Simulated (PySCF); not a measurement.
The isolated species C2H10B2S2 ((H2B-mu-SMe)2) is ionised with synchrotron light (hν = 2800.0 eV). Calculated photoelectron kinetic energies of its computed core levels, recoil neglected:

```json
{"line": "1", "kinetic energy (eV)": "2604.98"}
{"line": "2", "kinetic energy (eV)": "2508.47"}
{"line": "3", "kinetic energy (eV)": "322.51"}
```

The calculation used delta-SCF UKS SCAN, pcX-2 on the ionised atom, pcseg-1 elsewhere, spin-free X2C in PySCF 2.14.0.

Task: Convert to binding energies and name the level and atom behind each line. Bonds: B1–S4, B1–S9, S4–C5, S4–B6, B6–S9, S9–C10. Hydrogens: H2, H3 on B1; H11, H12, H13 on C5; H7, H8 on B6; H14, H15, H16 on C10.

Result: Against the vacuum level, binding energy = hν − kinetic energy.

```json
{"line": "1", "binding energy (eV)": "195.02", "level": "B 1s", "atoms": "B1/B6", "environment": "boron bonded to 2 S and 2 H"}
{"line": "2", "binding energy (eV)": "291.53", "level": "C 1s", "atoms": "C5/C10", "environment": "carbon bonded to S and 3 H"}
{"line": "3", "binding energy (eV)": "2477.49", "level": "S 1s", "atoms": "S4/S9", "environment": "sulfur bonded to 2 B and C"}
```

Task: Where does line 2 move with hν = 1253.6 eV?

Result: To 1253.6 − 291.53 = 962.07 eV; every photoline shifts by the change in photon energy, -1546.4 eV.

Task: Which photon wavelength matches the B 1s of B1/B6 threshold?

Result: λ = hc/E = 12398.42 eV Å / 195.02 eV = 63.575 Å.

Other core shells, valence and Auger electrons aren't listed. Atoms equivalent by their bonding share one computed value, that of the first of them. Not every level is listed. One conformer (not necessarily the lowest) at the PBE0-D3(BJ)/def2-SVP geometry, without solvent, vibrations or thermal averaging.

The run took 31 s on one thread of an Arm Neoverse V2, shared host with 32 logical CPUs at a one-minute load of 18, and the process peaked at 0.64 GiB of memory.
